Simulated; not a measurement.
Problem. All-electron atom: Fm50+ in [Kr] 4d10 4f4 (the NIST ground configuration). Calculated with a radial shooting solver on a logarithmic mesh with Libxc functionals: Dirac Kohn-Sham, LB94 model potential, spin-unpolarised, spherical densities, finite nucleus; open shells fill j = l - 1/2 first; Fermi nuclear charge, rms radius 5.89 fm (estimated from 0.836 A^(1/3) + 0.57 fm).

Spin-orbit splittings of the eigenvalues, e(l+1/2) - e(l-1/2), with zeta = 2 splitting/(2l+1) and mean radii in bohr:

| shell | occ. | splitting (eV) | zeta (eV) | <r> j=l-1/2 | <r> j=l+1/2 |
|---|---|---|---|---|---|
| 2p | 6 | 5890 | 3927 | 0.03939 | 0.05079 |
| 3p | 6 | 1402 | 934.7 | 0.1200 | 0.1398 |
| 3d | 10 | 270.3 | 108.1 | 0.1199 | 0.1256 |
| 4p | 6 | 427.8 | 285.2 | 0.2628 | 0.2955 |
| 4d | 10 | 81.02 | 32.41 | 0.2841 | 0.2929 |
| 4f | 4 | 25.16 | 7.188 | 0.2654 | 0.2693 |
| 5p | 0 | ? | ? | 0.4753 | 0.5178 |

Estimate the 5p splitting.

Solution. 174.5 eV (zeta = 116.3 eV).

Run time: the run behind this took 0.12 s of wall time on one thread (processor not recorded).
